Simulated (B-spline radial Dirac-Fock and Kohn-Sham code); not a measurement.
Form factor and incoherent scattering function of Ds⁸⁴⁺

System: darmstadtium as Ds⁸⁴⁺ in the configuration [Ar] 3d8 (predicted ground configuration).

Model: Dirac-Fock densities. Program: a radial B-spline solver. f₀ is the Fourier transform of the spherical electron density, S the Waller-Hartree incoherent function, and s = sin θ/λ. The electron scattering factor follows from the Mott-Bethe formula f_e = 0.023934 Å⁻¹·(Z − f₀)/s².

| s (Å⁻¹) | f₀ | S | f_e (Å) |
| --- | --- | --- | --- |
| 0 | 26.000 | 0.000 | – |
| 0.09 | 25.986 | 0.013 | 248.247 |
| 0.11 | 25.979 | 0.019 | 166.195 |
| 0.13 | 25.970 | 0.027 | 119.004 |
| 0.15 | 25.960 | 0.036 | 89.396 |
| 0.18 | 25.943 | 0.051 | 62.093 |
| 0.22 | 25.915 | 0.076 | 41.580 |
| 0.26 | 25.881 | 0.107 | 29.782 |
| 0.31 | 25.832 | 0.151 | 20.962 |
| 0.37 | 25.761 | 0.215 | 14.727 |
| 0.45 | 25.647 | 0.316 | 9.970 |
| 0.53 | 25.512 | 0.437 | 7.199 |
| 0.64 | 25.293 | 0.631 | 4.950 |
| 0.76 | 25.010 | 0.881 | 3.522 |
| 0.91 | 24.598 | 1.243 | 2.468 |
| 1.09 | 24.021 | 1.743 | 1.732 |
| 1.3 | 23.249 | 2.404 | 1.229 |
| 1.55 | 22.213 | 3.275 | 0.875 |
| 1.85 | 20.843 | 4.400 | 0.623 |
| 2.21 | 19.089 | 5.801 | 0.445 |
| 2.64 | 16.956 | 7.459 | 0.320 |
| 3.15 | 14.536 | 9.307 | 0.230 |
| 3.76 | 11.994 | 11.276 | 0.166 |

f₀ starts at the number of electrons, 26, and has fallen to half at s ≈ 3.52 Å⁻¹. The sum of ⟨r²⟩ over the electrons is 0.2388 bohr². For an ion f_e diverges as s goes to zero, because of the net charge.

Values without a named source are computed, but for edge energies of neutral atoms, which are taken from tables.
